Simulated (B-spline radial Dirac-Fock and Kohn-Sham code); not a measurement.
# X-ray lines that fill the 2s vacancy in Bk²⁺

System: Bk²⁺ in the configuration 1s2 2s2 2p6 3s2 3p6 3d10 4s2 4p6 4d10 4f14 5s2 5p6 5d10 5f9 6s2 6p6, inside a Watson sphere of charge -2 and radius 1.8 Å (a model of the Madelung potential; inside it an electron's potential energy is raised by 16.0 eV).

These are calculated numbers from a radial B-spline solver; the model is a relativistic independent-particle model: LDA orbitals of the hole state, radiative multipoles to third order, Auger rates from the Coulomb interaction with a continuum orbital, Dirac-Fock energies.

```
       line  multipole  energy (eV)  width (meV)  share (%)
      L1-L3         E1       5832.0          238       7.38
Lβ4 (L1-M2)         E1      19119.0         1150       35.8
Lβ3 (L1-M3)         E1      20281.5          872       27.0
      L1-M4         E2      20911.3         59.8       1.85
      L1-M5         E2      21137.0         88.7       2.75
Lγ2 (L1-N2)         E1      23698.3          316       9.80
Lγ3 (L1-N3)         E1      24012.0          282       8.74
      L1-N4         E2      24307.0         10.5      0.324
      L1-N5         E2      24363.6         16.9      0.523
      L1-O2         E1      24938.6         81.8       2.54
Lγ4 (L1-O3)         E1      25016.0         74.4       2.31
      L1-O4         E2      25131.2         2.05     0.0636
      L1-O5         E2      25142.9         3.35      0.104
      L1-P2         E1      25233.2         14.1      0.438
      L1-P3         E1      25246.0         11.6      0.361
```

The listed lines hold 100.0 % of the radiative rate. The radiative width is 3.23 eV in the length form and 3.26 eV in the velocity form; the two differ because the transition energies are not eigenvalue differences of the potential that gave the orbitals.
